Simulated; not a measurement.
Results of a calculation; reference values are marked as such.
All-electron atom: the antimony ion Sb2+ in [Kr] 4d10 5s2 5p1.

Level of theory: Dirac Kohn-Sham, PBEsol, spin-unpolarised, spherical densities, finite nucleus; open shells are shared between the two j in proportion to 2j + 1; Fermi nuclear charge, rms radius 4.6802 fm (a radial shooting solver on a logarithmic mesh with Libxc functionals).

Energy parts (eV):
| part | energy |
|---|---|
| total | -176318.718 |
| kinetic | 186034.607 |
| electron-nucleus | -427330.399 |
| Hartree | 69527.536 |
| exchange-correlation | -4550.462 |

Orbitals (lengths in bohr, moments of r in powers of bohr; <r^-3> diverges for s and p1/2; r(max) is where P^2 peaks; r(90%) holds 90 % of the orbital's charge):
orbital	occ.	eigenvalue (eV)	r(90%)	r(max)	<r^-3>	<r>
1s1/2	2	-30286.12	0.0511	0.01835	-	0.02843
2s1/2	2	-4623.313	0.189	0.1039	-	0.1223
2p1/2	2	-4327.282	0.169	0.07984	-	0.1033
2p3/2	4	-4075.664	0.177	0.08446	4594	0.1088
3s1/2	2	-921.1224	0.486	0.3003	-	0.3305
3p1/2	2	-800.0585	0.483	0.2866	-	0.3210
3p3/2	4	-753.6330	0.499	0.2970	864.6	0.3323
3d3/2	4	-539.6004	0.478	0.2425	136.8	0.3034
3d5/2	6	-529.9478	0.483	0.2455	127.3	0.3070
4s1/2	2	-166.9692	1.14	0.7228	-	0.7907
4p1/2	2	-126.0019	1.22	0.7457	-	0.8322
4p3/2	4	-117.3799	1.27	0.7704	160.6	0.8615
4d3/2	4	-52.5617	1.57	0.8416	18.20	1.018
4d5/2	6	-51.3083	1.59	0.8509	16.75	1.031
5s1/2	2	-29.4945	3.02	1.843	-	2.085
5p1/2	0.333333	-20.7398	3.56	2.114	-	2.430
5p3/2	0.666667	-19.8493	3.67	2.189	16.62	2.512

The highest occupied level is 5p3/2 at -19.849 eV. The electron density at the nucleus is 2.086e+05 e/bohr^3. Summed over all electrons, <r^2> = 37.78 bohr^2, which gives a Langevin (diamagnetic) susceptibility term of -29.9 x 10^-6 cm^3/mol.

Run time: the run behind this took 0.13 s (wall time) on one thread (processor not recorded).
